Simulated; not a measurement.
Molecule: sum formula ZrOF (charge 0, doublet). The spin state was set by rule; other spins were not relaxed. SMILES: [O]=[Zr][F]

Atoms: Zr1, O2, F3. Bonds: Zr1-O2, Zr1-F3.

Optimised bond lengths (Å) and angles (degrees) at several levels: HF/def2-TZVP with the program; SVWN5/def2-TZVP with the program; PBE/def2-TZVP with the program; r2SCAN/def2-TZVP with the program; PBE0/def2-TZVP with the program.

```tsv
coordinate	HF/def2-TZVP	SVWN5/def2-TZVP	PBE/def2-TZVP	r2SCAN/def2-TZVP	PBE0/def2-TZVP
Zr1-O2	1.708	1.733	1.746	1.738	[?]
Zr1-F3	1.922	1.890	1.918	1.911	[?]
O2-Zr1-F3	112.5	105.9	106.8	106.8	[?]
```

Problem. Fill in the missing entries.

Solution. 
- Zr1-O2, PBE0/def2-TZVP: 1.725
- Zr1-F3, PBE0/def2-TZVP: 1.908
- O2-Zr1-F3, PBE0/def2-TZVP: 108.0
